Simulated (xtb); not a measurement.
Intended: C$_{6}$H$_{14}$Se, charge +1, doublet, at a GFN2-xTB geometry (a state made from the parent by changing its charge; the spin is typed, not shown lowest), xtb with GFN2-xTB with ALPB(water).

Here is a job for xtb.
```
$ xtb mol.xyz --gfn 2 --chrg 1 --uhf 1 --alpb water --json

# file mol.xyz
20

C     2.05950006    0.96665272    1.04727159
C     1.44517531   -0.37054547    0.65574128
C     2.46758403   -1.34118426    0.10240029
Se    0.04441518   -0.02053221   -0.72361935
C    -1.51012594    0.36898858    0.46844313
C    -2.40514996    1.39707461   -0.19241692
C    -2.22921737   -0.94588539    0.73780365
H     2.58308967    1.41798213    0.20661849
H     1.31577984    1.66891908    1.42087076
H     0.91010986   -0.80484702    1.50562594
H     2.00978398   -2.28611468   -0.18436482
H     3.21326434   -1.54659297    0.86811592
H     2.98442504   -0.92516663   -0.76042411
H    -1.07705426    0.76037927    1.39345625
H    -1.87239715    2.32595774   -0.38771140
H    -2.81554331    1.02380064   -1.12883350
H    -3.23953569    1.61951293    0.47011767
H    -1.57378561   -1.68727914    1.19245994
H    -2.65018171   -1.35768516   -0.17750418
H    -3.04911936   -0.75505345    1.42830057
```

It wrote (shortened):

```
   ID    Z sym.   atoms
    1    6 C      1-3, 5-7
    2   34 Se     4
    3    1 H      8-20

           -------------------------------------------------
          |                Calculation Setup                |
           -------------------------------------------------

           -------------------------------------------------
          |                 G F N 2 - x T B                 |
           -------------------------------------------------

      * Solvation model:               ALPB
        Solvent                        water
        Parameter file                 internal GFN2-xTB/ALPB
        Dielectric constant                8.0200E+01
        Reference state                gsolv [1 M gas/solution]
        Free energy shift                  1.0808E-03 Eh       6.7819E-01 kcal/mol
        Temperature                        2.9815E+02 K
        Density                            1.0000E+00 kg/L
        Solvent mass                       1.8000E+01 g/mol
        Interaction kernel             P16
        Born radius scaling (c1)           1.4744E+00
        Born radii integrator          GBOBC
        Born offset                        0.0000E+00 a0       0.0000E+00 AA
        H-bond correction              true
        Ion screening                  false
        Surface tension                    1.0000E-05 Eh       1.5569E+01 dyn/cm
        Grid points                               230 per atom

          ...................................................
          :                      SETUP                      :
          :.................................................:
          :  # basis functions                  47          :
          :  # atomic orbitals                  46          :
          :  # shells                           28          :
          :  # electrons                        42          :
          :  max. iterations                   250          :
          :  Hamiltonian                  GFN2-xTB          :
          :  restarted?                      false          :
          :  GBSA solvation                   true          :
          :  PC potential                    false          :
          :  electronic temp.          300.0000000     K    :
          :  accuracy                    1.0000000          :
          :  -> integral cutoff          0.2500000E+02      :
          :  -> integral neglect         0.1000000E-07      :
          :  -> SCF convergence          0.1000000E-05 Eh   :
[...]
         :: total energy             -22.195557562661 Eh    ::
[...]
 ---------------------------------------------------------------------------
     1   6 C    3.803 --     2 C    1.119     9 H    0.958     8 H    0.956
                             4 Se   0.718
     2   6 C    3.956 --     1 C    1.119     3 C    1.019    10 H    0.940
                             4 Se   0.854
     3   6 C    3.978 --     2 C    1.019    11 H    0.975    13 H    0.973
                            12 H    0.966
     4  34 Se   2.755 --     5 C    0.957     2 C    0.854     1 C    0.718
     5   6 C    3.962 --     6 C    1.024     7 C    1.010     4 Se   0.957
                            14 H    0.938
     6   6 C    3.986 --     5 C    1.024    15 H    0.977    16 H    0.977
                            17 H    0.969
     7   6 C    3.986 --     5 C    1.010    19 H    0.978    18 H    0.976
                            20 H    0.965
     8   1 H    0.980 --     1 C    0.956
     9   1 H    0.982 --     1 C    0.958
    10   1 H    0.986 --     2 C    0.940
    11   1 H    0.993 --     3 C    0.975
    12   1 H    0.991 --     3 C    0.966
    13   1 H    0.993 --     3 C    0.973
    14   1 H    0.990 --     5 C    0.938
    15   1 H    0.995 --     6 C    0.977
    16   1 H    0.995 --     6 C    0.977
    17   1 H    0.993 --     6 C    0.969
    18   1 H    0.995 --     7 C    0.976
    19   1 H    0.995 --     7 C    0.978
    20   1 H    0.989 --     7 C    0.965
 ---------------------------------------------------------------------------

Topologies differ in total number of bonds
Writing topology from bond orders to xtbtopo.mol

molecular dipole:
                 x           y           z       tot (Debye)
 q only:        0.649       0.307       0.558
   full:        0.488       0.335       0.683       2.299
molecular quadrupole (traceless):
                xx          xy          yy          xz          yz          zz
 q only:        8.044      -0.738      -2.398       0.449       0.551      -5.646
  q+dip:        7.844       0.662      -2.898       0.779       1.284      -4.946
   full:        8.490       0.469      -3.290       1.376       1.497      -5.201

           -------------------------------------------------
          | TOTAL ENERGY              -22.195557562661 Eh   |
          | GRADIENT NORM               0.108009991872 Eh/α |
          | HOMO-LUMO GAP               0.545157514281 eV   |
           -------------------------------------------------

normal termination of xtb
```

Question: Diagnose this run.

Answer: The line of atom 9 (H) was lost. The run ends without an error, but with the wrong result: -22.19556 Eh against -22.77497 Eh for the correct input (363.6 kcal/mol). Signs: 42 electrons, an even count that cannot make a doublet (xtb filled them as a closed shell despite `--uhf 1`); gap 0.55 eV for that closed shell in place of 4.71 eV above the doublet's singly occupied orbital; gradient norm 0.108 Eh/bohr in place of 0.004 Eh/bohr. Mend: put the missing hydrogen line back.
```diff
 # file mol.xyz
-20
+21
+H      2.78445127     0.79367771     1.84087247
```
